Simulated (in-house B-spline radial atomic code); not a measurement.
Ionisation energies along the 24-electron series, configuration 1s2 2s2 2p6 3s2 3p6 3d3/2(4) 3d5/2(2), as differences of self-consistent energies. Dirac energy differences include first-order Breit, QED and recoil terms. NIST's values go from ground level to ground level; the uncertainty of those that are theory runs from under 0.1 % in few-electron ions to several per cent in heavy many-electron ones. Computed with a B-spline radial code for spherical atoms: Dirac-Hartree-Fock, jj configuration that fills j = l - 1/2 first, finite nuclei.

For ions that NIST doesn't list, the configuration is carried over from the isoelectronic series.

A number in brackets counts the electrons of a j subshell.

```tsv
ion	configuration after	ionisation energy (eV)	IE/(q+1)² (eV)	-ε less Coulomb ΔSCF (eV)	Breit and QED recoil part (eV)
Rg87+	[Ar] 3d3/2(4) 3d5/2(1)	12865.9	1.6614	2.7491	-11.483
Cn88+	[Ar] 3d3/2(4) 3d5/2(1)	13148.6	1.66	2.744	-11.879
Fl90+	[Ar] 3d3/2(4) 3d5/2(1)	?	?	?	?
Mc91+	[Ar] 3d3/2(4) 3d5/2(1)	?	?	?	?
Lv92+	[Ar] 3d3/2(4) 3d5/2(1)	14310.5	1.6546	2.7217	-13.544
Ts93+	[Ar] 3d3/2(4) 3d5/2(1)	14608.8	1.6533	2.7156	-13.98
Og94+	[Ar] 3d3/2(4) 3d5/2(1)	14910.1	1.6521	2.7093	-14.424
```

Question: Fill in the row of Fl90+.

Answer: ionisation energy (eV): 13723.4; IE/(q+1)² (eV): 1.6572; -ε less Coulomb ΔSCF (eV): 2.7333; Breit and QED recoil part (eV): -12.696.

Question: Fill in the row of Mc91+.

Answer: ionisation energy (eV): 14015.4; IE/(q+1)² (eV): 1.6559; -ε less Coulomb ΔSCF (eV): 2.7276; Breit and QED recoil part (eV): -13.116.

Cost: 14 timed runs behind this needed 0.22 to 0.36 s of wall time each (median 0.34 s), on one thread (processor not recorded).
